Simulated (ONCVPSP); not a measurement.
**Pseudopotential generation for Al: ONCV, BLYP, scalar-relativistic.**

ONCVPSP 4.0.1 was run on this input:

```
# ATOM AND REFERENCE CONFIGURATION
# atsym  z   nc   nv     iexc    psfile
  Al 13.00    3    2  -106131      upf
#
#   n    l    f
    1    0    2.00
    2    0    2.00
    2    1    6.00
    3    0    1.75
    3    1    1.25
#
# PSEUDOPOTENTIAL AND OPTIMIZATION
# lmax
    2
#
#   l,   rc,      ep,       ncon, nbas, qcut
    0    1.45    0.00    4    8    4.80
    1    2.35    0.00    5    9    3.00
    2    2.00    0.16    4    7    4.40
#
# LOCAL POTENTIAL
# lloc, lpopt,  rc(5),   dvloc0
    4    4    1.10   -1.00
#
# VANDERBILT-KLEINMAN-BYLANDER PROJECTORs
# l, nproj, debl
    0    2    2.80
    1    1    3.70
    2    1    3.70
#
# MODEL CORE CHARGE
# icmod, fcfact, rcfact
    3    2.75    1.70
#
# LOG DERIVATIVE ANALYSIS
# epsh1, epsh2, depsh
   -2.00    5.00    0.02
#
# OUTPUT GRID
# rlmax, drl
    6.00    0.01
#
# TEST CONFIGURATIONS
# ncnf
    4
# nvcnf
#   n    l    f
    2
    3    0    2.00
    3    1    1.00
#
    2
    3    0    2.00
    3    1    0.00
#
    2
    3    0    1.00
    3    1    0.00
#
    2
    3    0    0.00
    3    1    3.00
#
```

Command:

```bash
oncvpsp.x < Al.dat > Al.out
```

Output (shortened: citation, most of the input echo, consistency checks and plot data are left out):

```
ONCVPSP  (Optimized Norm-Conservinng Vanderbilt PSeudopotential)
scalar-relativistic version 4.0.1

#   n    l    f        energy (Ha)
    1    0    2.00    -5.5593813E+01
    2    0    2.00    -3.9837747E+00
    2    1    6.00    -2.5752256E+00
    3    0    1.75    -2.8870172E-01
    3    1    1.25    -1.0016388E-01

Reference configufation results
  iterations    29
  all-electron total energy (Ha)   -2.42788737D+02

Begin loop to  construct optimized pseudo wave functions
and semi-local pseudopoentials for all angular momenta

   Wellstate for l =  0  n =  5
     eigenvalue =   2.5113
     asymptotic potential =   3.0113
     half-point radius =  3.5077

Calculating optimized projector #   1

 for l=   0

    Fraction of norm inside rc  0.113801
    Optimizing pswf for qcut=   4.81 a_B^-1,  ecut=  11.57 Ha

optimize: ERROR ps0norm > uunorm, code will stop
```

The run stopped because the continuity conditions at rc already need more norm inside rc than the all-electron wave has, so norm conservation cannot be met.

The run took about 0.31 s on one core of a shared server CPU.
